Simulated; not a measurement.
The numbers below are computed, except where a source is named.
The rubidium ion Rb3+, configuration [Ar] 3d10 4s2 4p4.

Level of theory: scalar-relativistic Kohn-Sham, BLYP, spin-polarised, spherical densities, finite nucleus; open shells are filled with parallel spins first (spin-orbit coupling, left out, can overturn this in heavy ions); Fermi nuclear charge, rms radius 4.2036 fm (a radial shooting solver on a logarithmic mesh with Libxc functionals).

Energy parts (hartree):
total: -2979.04178
kinetic: 3051.21630
electron-nucleus: -7135.73449
Hartree: 1205.60594
exchange-correlation: -100.12954

Orbitals (lengths in bohr, moments of r in powers of bohr; r(max) is where P^2 peaks; r(90%) holds 90 % of the orbital's charge):
| orbital | occ. | eigenvalue (hartree) | r(max) | <r^4> | r(90%) | <r> |
|---|---|---|---|---|---|---|
| 1s up | 1 | -553.9308 | 0.02629 | 0.00001234 | 0.0721 | 0.04029 |
| 1s down | 1 | -553.9230 | 0.02629 | 0.00001234 | 0.0721 | 0.04029 |
| 2s up | 1 | -75.13239 | 0.1496 | 0.002400 | 0.275 | 0.1778 |
| 2s down | 1 | -75.12782 | 0.1496 | 0.002399 | 0.275 | 0.1778 |
| 2p up | 3 | -66.76876 | 0.1196 | 0.001731 | 0.253 | 0.1551 |
| 2p down | 3 | -66.76127 | 0.1196 | 0.001731 | 0.253 | 0.1551 |
| 3s up | 1 | -12.24559 | 0.4507 | 0.1413 | 0.758 | 0.5105 |
| 3s down | 1 | -12.23580 | 0.4508 | 0.1409 | 0.758 | 0.5104 |
| 3p up | 3 | -9.56312 | 0.4461 | 0.1653 | 0.789 | 0.5186 |
| 3p down | 3 | -9.55218 | 0.4462 | 0.1645 | 0.789 | 0.5183 |
| 3d up | 5 | -5.12308 | 0.3925 | 0.2350 | 0.855 | 0.5245 |
| 3d down | 5 | -5.11038 | 0.3925 | 0.2311 | 0.852 | 0.5234 |
| 4s up | 1 | -2.38193 | 1.236 | 7.193 | 2.02 | 1.389 |
| 4s down | 1 | -2.30417 | 1.230 | 7.318 | 2.03 | 1.391 |
| 4p up | 3 | -1.74496 | 1.369 | 12.25 | 2.32 | 1.569 |
| 4p down | 1 | -1.66867 | 1.367 | 12.91 | 2.35 | 1.582 |

The highest occupied level is 4p down at -45.407 eV. For comparison, the ionisation energy in NIST's Atomic Spectra Database is 52.2 eV (semi-empirical). In exact Kohn-Sham theory the highest level is minus the ionisation energy, but local and semilocal functionals leave it too shallow, through self-interaction and a potential that decays too fast; potentials with the right tail come closer. The density falls to 0.001 e/bohr^3 at r = 3.22 bohr. Spin moment in Bohr magnetons: 2. Summed over all electrons, <r^2> = 21.75 bohr^2, which gives a Langevin (diamagnetic) susceptibility term of -17.2 x 10^-6 cm^3/mol. The electron density at the nucleus is 5.583e+04 e/bohr^3 (large components only).

The run behind this needed 0.19 s of wall time on one thread (processor not recorded).
